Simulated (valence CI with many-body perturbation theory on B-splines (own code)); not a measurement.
# E1 transitions of Th LXXVI

Calculated by configuration interaction combined with many-body perturbation theory (CI+MBPT): five valence electrons over a frozen Dirac-Fock core [Ne], a basis of 9 s, 9 p, 8 d, 6 f, 3 g, 1 h functions for each j, with the one-electron correlation potential Σ1, the two-electron term Σ2, the three-electron term Σ3, Breit, model QED; selected CI, second order for the rest (own B-spline code, finite nucleus).

The last digits are not significant, and no measured levels were compared; by estimate large intervals hold to a few tenths of a per cent, small ones and those within an open d or f shell to about a per cent. Among the levels kept, up to 620 cm⁻¹ of a level comes from second order outside the variational space, and about a tenth of that is noise between levels of different J, which matters for small intervals.

Lines 201 to 245 of 245 in falling wavelength, among levels below 132.66 Ry, chosen from the strongest by gf and those to the six lowest levels. Wavelengths and rates use the calculated energies. Electric multipoles are in the length gauge, E1 and E2 with the static RPA response of the core. Weak lines are less certain than strong ones. Lines between different terms over intervals too small for the method are left out, as are lines whose strength nearly cancels. The highest levels of a list are the least certain.

Levels are named by their leading jj configuration (3d3/2^4 stands for four electrons in 3d with j = 3/2), which in mixed levels can hold well under half, so a name can repeat and another be missing. Letters in brackets count levels of one name in rising energy.

```tsv
λ vac (nm)	Upper	Lower	A (s⁻¹)	S (a.u.)
1.077	(3s 3p1/2^2 3p3/2^2) J=5/2	(3s^2 3p1/2^2 3p3/2) J=3/2	1.76e+12	6.50e-03
1.075	(3s 3p1/2^2 3p3/2 3d3/2) J=1/2 [a]	(3s^2 3p1/2^2 3d3/2) J=3/2	3.55e+10	4.35e-05
1.069	(3s 3p1/2^2 3p3/2 3d5/2) J=7/2 [a]	(3s^2 3p1/2^2 3d5/2) J=5/2	2.07e+11	9.97e-04
1.064	(3s 3p1/2^2 3p3/2 3d5/2) J=3/2 [a]	(3s^2 3p1/2^2 3d5/2) J=5/2	8.19e+11	1.95e-03
1.052	(3s 3p1/2^2 3p3/2 3d5/2) J=7/2 [b]	(3s^2 3p1/2^2 3d5/2) J=5/2	5.06e+12	2.33e-02
1.048	(3s 3p1/2^2 3p3/2 3d3/2) J=3/2 [b]	(3s^2 3p1/2^2 3d3/2) J=3/2	2.76e+12	6.27e-03
1.047	(3s 3p1/2^2 3p3/2^2) J=3/2	(3s^2 3p1/2^2 3p3/2) J=3/2	3.02e+12	6.86e-03
1.041	(3s 3p1/2^2 3p3/2^2) J=1/2	(3s^2 3p1/2^2 3p3/2) J=3/2	3.07e+12	3.42e-03
1.041	(3s 3p1/2^2 3p3/2 3d3/2) J=5/2 [b]	(3s^2 3p1/2^2 3d3/2) J=3/2	3.37e+12	1.13e-02
1.037	(3s 3p1/2^2 3p3/2 3d5/2) J=5/2 [b]	(3s^2 3p1/2^2 3d5/2) J=5/2	1.43e+12	4.73e-03
1.033	(3s 3p1/2^2 3p3/2 3d5/2) J=3/2 [b]	(3s^2 3p1/2^2 3d5/2) J=5/2	3.53e+12	7.69e-03
1.033	(3s 3p1/2^2 3p3/2 3d3/2) J=1/2 [b]	(3s^2 3p1/2^2 3d3/2) J=3/2	6.36e+12	6.91e-03
1.033	(3s^2 3p1/2 3p3/2 3d3/2) J=5/2 [a]	(3s^2 3p1/2^2 3p3/2) J=3/2	1.07e+09	3.48e-06
1.030	(3s^2 3p1/2 3d3/2 3d5/2) J=7/2 [a]	(3s^2 3p1/2^2 3d5/2) J=5/2	3.56e+11	1.54e-03
1.028	(3s^2 3p1/2 3p3/2 3d3/2) J=1/2 [a]	(3s^2 3p1/2^2 3p3/2) J=3/2	6.43e+09	6.90e-06
1.027	(3s^2 3p1/2 3p3/2 3d3/2) J=3/2 [a]	(3s^2 3p1/2^2 3p3/2) J=3/2	1.78e+12	3.80e-03
1.025	(3s^2 3p1/2 3d3/2 3d5/2) J=5/2 [a]	(3s^2 3p1/2^2 3d5/2) J=5/2	1.02e+12	3.26e-03
1.019	(3s^2 3p1/2 3d3/2 3d5/2) J=3/2 [a]	(3s^2 3p1/2^2 3d5/2) J=5/2	1.71e+11	3.58e-04
1.012	(3s^2 3p1/2 3d3/2^2) J=5/2	(3s^2 3p1/2^2 3d3/2) J=3/2	1.58e+13	4.86e-02
0.9869	(3s^2 3p1/2 3p3/2 3d3/2) J=5/2 [b]	(3s^2 3p1/2^2 3p3/2) J=3/2	1.67e+13	4.74e-02
0.9773	(3s^2 3p1/2 3d3/2 3d5/2) J=5/2 [b]	(3s^2 3p1/2^2 3d5/2) J=5/2	2.83e+13	7.81e-02
0.9748	(3s^2 3p1/2 3d3/2 3d5/2) J=7/2 [b]	(3s^2 3p1/2^2 3d5/2) J=5/2	2.33e+13	8.52e-02
0.9741	(3s^2 3p1/2 3p3/2 3d3/2) J=1/2 [b]	(3s^2 3p1/2^2 3p3/2) J=3/2	2.41e+13	2.20e-02
0.9712	(3s^2 3p1/2 3p3/2 3d3/2) J=3/2 [b]	(3s^2 3p1/2^2 3p3/2) J=3/2	3.59e+13	6.50e-02
0.9701	(3s^2 3p1/2 3d3/2^2) J=1/2	(3s^2 3p1/2^2 3d3/2) J=3/2	2.28e+13	2.06e-02
0.9683	(3s^2 3p1/2 3d3/2 3d5/2) J=3/2 [b]	(3s^2 3p1/2^2 3d5/2) J=5/2	2.86e+13	5.13e-02
0.9655	(3s^2 3p1/2 3d3/2^2) J=3/2	(3s^2 3p1/2^2 3d3/2) J=3/2	3.61e+13	6.42e-02
0.9050	(3s 3p1/2^2 3p3/2 3d5/2) J=5/2 [a]	(3s^2 3p1/2^2 3d3/2) J=3/2	3.56e+08	7.82e-07
0.8959	(3s 3p1/2^2 3p3/2 3d5/2) J=3/2 [a]	(3s^2 3p1/2^2 3d3/2) J=3/2	3.01e+11	4.28e-04
0.8776	(3s 3p1/2^2 3p3/2 3d5/2) J=1/2	(3s^2 3p1/2^2 3d3/2) J=3/2	2.09e+10	1.39e-05
0.8766	(3s 3p1/2^2 3p3/2 3d5/2) J=5/2 [b]	(3s^2 3p1/2^2 3d3/2) J=3/2	3.04e+08	6.07e-07
0.8739	(3s 3p1/2^2 3p3/2 3d5/2) J=3/2 [b]	(3s^2 3p1/2^2 3d3/2) J=3/2	1.16e+10	1.53e-05
0.8734	(3s^2 3p1/2 3p3/2 3d5/2) J=3/2 [a]	(3s^2 3p1/2^2 3p3/2) J=3/2	8.75e+10	1.15e-04
0.8707	(3s^2 3p1/2 3p3/2 3d5/2) J=5/2 [a]	(3s^2 3p1/2^2 3p3/2) J=3/2	2.27e+10	4.44e-05
0.8679	(3s^2 3p1/2 3d3/2 3d5/2) J=5/2 [a]	(3s^2 3p1/2^2 3d3/2) J=3/2	1.20e+09	2.33e-06
0.8637	(3s^2 3p1/2 3d3/2 3d5/2) J=3/2 [a]	(3s^2 3p1/2^2 3d3/2) J=3/2	6.32e+10	8.04e-05
0.8613	(3s^2 3p1/2 3d3/2 3d5/2) J=1/2	(3s^2 3p1/2^2 3d3/2) J=3/2	8.13e+07	5.13e-08
0.8578	(3s^2 3p1/2 3p3/2 3d5/2) J=5/2 [b]	(3s^2 3p1/2^2 3p3/2) J=3/2	9.85e+08	1.84e-06
0.8486	(3s^2 3p1/2 3p3/2 3d5/2) J=3/2 [b]	(3s^2 3p1/2^2 3p3/2) J=3/2	7.62e+10	9.20e-05
0.8463	(3s^2 3p1/2 3p3/2 3d5/2) J=1/2	(3s^2 3p1/2^2 3p3/2) J=3/2	1.49e+11	8.91e-05
0.8335	(3s^2 3p1/2 3d3/2 3d5/2) J=5/2 [b]	(3s^2 3p1/2^2 3d3/2) J=3/2	3.84e+09	6.59e-06
0.8268	(3s^2 3p1/2 3d3/2 3d5/2) J=3/2 [b]	(3s^2 3p1/2^2 3d3/2) J=3/2	2.87e+10	3.20e-05
0.7088	(3s 3p1/2^2 3d3/2^2) J=3/2	(3s^2 3p1/2^2 3p3/2) J=3/2	4.77e+06	3.35e-09
0.7034	(3s 3p1/2^2 3d3/2^2) J=5/2	(3s^2 3p1/2^2 3p3/2) J=3/2	1.09e+10	1.13e-05
0.6925	(3s 3p1/2^2 3d3/2^2) J=1/2	(3s^2 3p1/2^2 3p3/2) J=3/2	9.65e+06	3.16e-09
```

The calculation behind this took 3 min on one thread of Arm Neoverse V1. The host was shared with other jobs, which can slow a run.
